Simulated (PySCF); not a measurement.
## [Sm(OCH3)3(H2O)]− at several levels of theory

Computed with PySCF 2.14.0 (density fitting, no spin-orbit coupling) at the geometry relaxed with PBE0:

```xyz
19
[Sm(OCH3)3(H2O)]− (singlet in the valence; each metal's 4f electrons, 6 of them, lie in its core potential, out of spins and levels; a saddle point, relaxed within its symmetry)
Sm   -0.0228    0.0228    0.3871
O     1.2398    1.5882    1.4807
C     1.9697    2.4588    2.2105
H     2.7923    2.9683    1.6391
H     1.3770    3.3051    2.6516
H     2.4909    2.0010    3.0937
O    -1.5882   -1.2398    1.4807
C    -2.4588   -1.9697    2.2105
H    -2.9683   -2.7923    1.6391
H    -2.0010   -2.4909    3.0937
H    -3.3051   -1.3770    2.6516
O     0.8241   -0.8241   -1.6794
C     1.5626   -1.5626   -2.5422
H     1.3514   -1.3514   -3.6260
H     2.6710   -1.4170   -2.4456
H     1.4170   -2.6710   -2.4456
O    -0.9982    0.9982   -2.0823
H    -0.0353    1.0442   -2.2216
H    -1.0442    0.0353   -2.2216
```

```
level                                                          basis    state  HOMO (eV)  gap (eV)  charge on Sm1 (e)  population of f-type functions on Sm1 (polarisation alone where 4f lies in the core)  dipole about the centre of mass (D)  largest force component (eV/Å)
 PBE0  Sm lcecp-0-SVP with ECP52, O def2-SVP, C def2-SVP, H def2-SVP  singlet          –         –               0.75                                                                                  0.04                                 1.27                            0.02
 BP86                                                       the same  singlet          –         –               0.57                                                                                  0.04                                 1.28                            0.70
wB97X                                                       the same  singlet          –         –               0.76                                                                                  0.04                                 1.25                            0.21
```

In the lcecp rows the 4f levels are missing from HOMO and gap, and the state counts the valence alone.

Charges are Mulliken's, which hang on the basis. The relaxation used the grid (50, 194), these runs (75, 302) or, all-electron (x2c bases, spin-free X2C Hamiltonian), (99, 590).

**Question.** What does PBE0 with Sm lcecp-0-TZVP with ECP52, O def2-TZVP, C def2-TZVP, H def2-TZVP give here?

**Answer.** state singlet, charge on Sm1 (e) 1.18, population of f-type functions on Sm1 (polarisation alone where 4f lies in the core) 0.05, dipole about the centre of mass (D) 1.21, largest force component (eV/Å) 0.47. Time: 38 s on 4 threads of Intel(R) Xeon(R) 6975P-C (Granite Rapids) (shared host), from free ions and atoms.

An lcecp potential fixes the number of 4f electrons, so in runs with it no electron can move into or out of that shell.
